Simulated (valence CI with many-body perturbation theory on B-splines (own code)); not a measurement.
Values are calculated unless marked as measured or tabulated.
## Level structure of Fl¹⁰⁺

Method: configuration interaction combined with many-body perturbation theory (CI+MBPT): four valence electrons over a frozen Dirac-Fock core [Rn] 5f14, a basis of 9 s, 9 p, 10 d, 8 f, 5 g, 3 h, 1 i functions for each j, with the one-electron correlation potential Σ1, the two-electron term Σ2, the three-electron term Σ3, Breit, model QED; selected CI, second order for the rest, scaled by the run's own slope (own B-spline code, finite nucleus).

No measured spectrum was set against this ion. As an estimate, terms of the open shell hold to 2 to 4 % of their energy, and close levels can change places. Core correlation moves these levels by up to 15000 cm⁻¹, and in measured spectra 5 to 20 % of such shifts remained as error; rates that hang on mixing are uncertain with them. The start configuration was taken from a lighter ion of the sequence.

Levels 1 to 45 of 65, with energies above the lowest level, (6d3/2^4) J=0. "Leading %" is the weight of the configuration and term that name the level; weights of strongly mixed levels are sums over their largest components and can fall short. In the jj column 3d3/2^4 stands for four electrons in 3d with j = 3/2.

```
No.  Configuration  Term  J  E (cm⁻¹)  Leading %  Second component      g               Leading jj
  1            6d4    3P  0       0.0         58       30 % 6d4 5D                  6d3/2^4 (97 %)
  2            6d4    5D  1     38269         61       38 % 6d4 3P  1.500     6d3/2^3 6d5/2 (97 %)
  3            6d4    5D  2     52099         44       15 % 6d4 3F  1.253     6d3/2^3 6d5/2 (87 %)
  4            6d4    3F  4     52336         29       24 % 6d4 3H  1.084     6d3/2^3 6d5/2 (97 %)
  5            6d4    3F  3     56403         28       25 % 6d4 5D  1.160     6d3/2^3 6d5/2 (90 %)
  6            6d4    5D  0     86838         64       20 % 6d4 1S          6d3/2^2 6d5/2^2 (95 %)
  7            6d4    5D  2     87860         44       20 % 6d4 3F  1.216   6d3/2^2 6d5/2^2 (90 %)
  8            6d4    3H  4     90274         40       38 % 6d4 5D  1.156   6d3/2^2 6d5/2^2 (96 %)
  9            6d4    5D  3     91458         47       36 % 6d4 3G  1.156   6d3/2^2 6d5/2^2 (89 %)
 10            6d4    3H  5     96929         68       32 % 6d4 3G  1.086   6d3/2^2 6d5/2^2 (99 %)
 11            6d4    3P  1     98687         44       36 % 6d4 3D  1.136   6d3/2^2 6d5/2^2 (92 %)
 12            6d4    1I  6    100960         50       49 % 6d4 3H  1.082   6d3/2^2 6d5/2^2 (98 %)
 13            6d4    3F  3    104230         44       26 % 6d4 3D  1.093   6d3/2^2 6d5/2^2 (95 %)
 14            6d4    3D  2    104780         32       31 % 6d4 3P  1.114   6d3/2^2 6d5/2^2 (94 %)
 15            6d4    3G  4    105400         56       37 % 6d4 1G  1.035   6d3/2^2 6d5/2^2 (97 %)
 16            6d4    3F  2    117860         49       28 % 6d4 3P  0.987   6d3/2^2 6d5/2^2 (92 %)
 17            6d4    3F  4    122570         63       21 % 6d4 1G  1.211   6d3/2^2 6d5/2^2 (89 %)
 18            6d4    3P  2    133410         37       34 % 6d4 1D  1.177   6d3/2^2 6d5/2^2 (86 %)
 19            6d4    5D  4    140140         30       26 % 6d4 1G  1.147     6d3/2 6d5/2^3 (87 %)
 20            6d4    3F  3    140150         44       25 % 6d4 5D  1.179     6d3/2 6d5/2^3 (94 %)
 21            6d4    3D  1    144930         56       25 % 6d4 3P  0.927     6d3/2 6d5/2^3 (94 %)
 22            6d4    3P  0    145090         62       36 % 6d4 1S          6d3/2^2 6d5/2^2 (60 %)
 23            6d4    3G  5    146850         67       32 % 6d4 3H  1.146     6d3/2 6d5/2^3 (98 %)
 24            6d4    3H  6    148660         50       49 % 6d4 1I  1.083     6d3/2 6d5/2^3 (98 %)
 25            6d4    3F  2    153250         50       35 % 6d4 3P  1.041     6d3/2 6d5/2^3 (88 %)
 26            6d4    1F  3    156210         37       34 % 6d4 3D  1.091     6d3/2 6d5/2^3 (96 %)
 27            6d4    1S  0    167610         77       17 % 6d4 3P            6d3/2 6d5/2^3 (54 %)
 28            6d4    3P  1    168830         80     6 % 6d3 7s 5F  1.326     6d3/2 6d5/2^3 (85 %)
 29            6d4    3F  3    169960         66       27 % 6d4 1F  1.068     6d3/2 6d5/2^3 (97 %)
 30         6d3 7s    5F  1    170910         53    27 % 6d3 7s 3D  0.382        6d3/2^3 7s (82 %)
 31            6d4    1G  4    171950         67       22 % 6d4 3F  1.051     6d3/2 6d5/2^3 (94 %)
 32            6d4    1D  2    174570         56       27 % 6d4 3P  1.129     6d3/2 6d5/2^3 (76 %)
 33         6d3 7s    5F  2    177250         34    23 % 6d3 7s 3D  1.097        6d3/2^3 7s (84 %)
 34            6d4    3F  4    197730         47       22 % 6d4 1G  1.163           6d5/2^4 (95 %)
 35            6d4    1D  2    206930         38       23 % 6d4 3D  1.077           6d5/2^4 (82 %)
 36         6d3 7s    5F  3    210780         76    11 % 6d3 7s 3D  1.232  6d3/2^2 6d5/2 7s (94 %)
 37         6d3 7s    5F  2    213520         45    22 % 6d3 7s 5P  1.276  6d3/2^2 6d5/2 7s (89 %)
 38         6d3 7s    5P  1    218540         54    31 % 6d3 7s 3P  1.866  6d3/2^2 6d5/2 7s (95 %)
 39         6d3 7s    5F  4    221410         41    37 % 6d3 7s 3G  1.172  6d3/2^2 6d5/2 7s (90 %)
 40         6d3 7s    3G  5    224980         43    23 % 6d3 7s 3H  1.176  6d3/2^2 6d5/2 7s (94 %)
 41         6d3 7s    3F  2    226340         56    22 % 6d3 7s 5P  1.033  6d3/2^2 6d5/2 7s (94 %)
 42         6d3 7s    3G  3    230960         55    33 % 6d3 7s 3F  0.911  6d3/2^2 6d5/2 7s (95 %)
 43         6d3 7s    3H  4    232160         46    29 % 6d3 7s 1G  0.964  6d3/2^2 6d5/2 7s (95 %)
 44         6d3 7s    1P  1    232690         35    28 % 6d3 7s 3P  1.099  6d3/2^2 6d5/2 7s (87 %)
 45            6d4    1S  0    233580         50       42 % 6d4 3P                  6d5/2^4 (80 %)
```

Where two levels of one J and parity lie close, their mixing, g and order are uncertain.

The ionisation energy to 6d3 4F_3/2 of the next ion comes out as 161.13 eV. All 65 levels together are meant to be complete up to 299290 cm⁻¹.

Time and hardware: the calculation behind this took 5.8 min on one thread of Intel Xeon at 2.3 GHz. The host was shared, so the time is rough.
